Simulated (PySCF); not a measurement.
PySCF was given this input:
```python
from pyscf import gto, scf, dft

mol = gto.Mole()
mol.atom = '''
    C     0.881968   -0.690356   -0.065206
    C     2.334461   -0.222895   -0.008719
    C    -0.045219    0.451333   -0.217277
    H     0.630046   -1.249113    0.840933
    H     0.771878   -1.394276   -0.906128
    H     3.000275   -1.075943    0.092328
    Cl   -1.689305    0.260271    0.153349
    H     2.596858    0.314490   -0.916533
    H     2.487241    0.439355    0.839254
    H     0.204635    1.312395   -0.809565
'''
mol.basis = 'def2-sv(p)'
mol.charge = 0
mol.spin = 1
mol.verbose = 4
mol.build()

mf = dft.UKS(mol)
mf.xc = 'b3lyp'
mf.kernel()
mf.analyze()
```

Task: Estimate the dipole moment that B3LYP/def2-SV(P) (PySCF) returns for this input.

Result: 1.24 D

Task: Predict the total energy from B3LYP/def2-SV(P).

Result: -577.843883 Ha

Task: Give the <S^2> at the level B3LYP/def2-SV(P).

Result: 0.754

Task: Predict the HOMO energy from B3LYP/def2-SV(P).

Result: -5.29 eV

Task: Give the nuclear repulsion energy at the level B3LYP/def2-SV(P).

Result: 150.5509 Eh

Task: Predict the number of basis functions from B3LYP/def2-SV(P).

Result: 72

These values belong to the state on which the SCF converged, which isn't shown to be the lowest.
